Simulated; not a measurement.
# Isomers

Structures of C$_{2}$HOSi, doublet, relaxed at PBE0-D4/def2-TZVP (vibrations not checked; lower isomers may exist, and structures with a doubtful reference or unclear bonds are left out). Basis: def2-TZVPP; cores frozen in the correlated methods; orbitals are unrestricted. B3LYP uses VWN-RPA correlation.

Rank them by CCSD(T) energy, lowest first, and give each one's height above the lowest. Links in brackets join atoms within 1.22 times the sum of their covalent radii (1.1 for two metals). (To be estimated.)
A.
C₂HOSi ([OH][C]1[C][Si]1)
```
5
angstrom
C 0.5261 -1.0390 0.6414
Si -0.7380 -1.8157 -0.4082
C -0.0727 -0.0939 -0.0578
O -0.1664 1.1883 -0.3417
H 0.4826 1.6799 0.1829
```
B.
C₂HOSi ([O][C][CH][Si])
```
5
angstrom
C -0.3077 0.4539 -0.1486
Si -1.6286 -0.1218 0.9779
C 0.6750 -0.4304 -0.0692
O 1.5037 -1.2263 0.0329
H -0.2424 1.3246 -0.7930
```
C.
C₂HOSi ([C]1[CH]2[O][Si]12)
```
5
angstrom
C -0.0042 0.6147 -0.2904
Si -1.2570 -0.9987 -0.7028
C 0.0924 -0.4735 0.5132
O -0.3707 0.2165 -1.5744
H 0.0155 1.6848 -0.0917
```

Computed: B (0.0 kJ/mol), C (127.4 kJ/mol), A (154.5 kJ/mol). Heights count from the lowest.

Do PBE-D4, r2SCAN-D4, PBE0-D4, B3LYP-D4, wB97M-V, HF, MP2 give the same order? (A judgement: the text doesn't fix the answer.)

Computed: All do.

The T1 diagnostic stays at or below 0.029. ⟨S²⟩ of the unrestricted Hartree–Fock references: 0.78 to 0.81 (a pure state has 0.75). The unrestricted reference is spin-contaminated, which hurts MP2 most.

For scale, one of the runs: CCSD(T)/def2-TZVPP, 149 basis functions, launched by `dft run in.yaml --threads 2 --pin off --events-out ev --progress --plain --max-ram 4352MiB`. Hardware: 2 CPU threads of an Intel Xeon 6975P-C, shared host. Wall time 46 s; peak host memory 2.4 GiB.
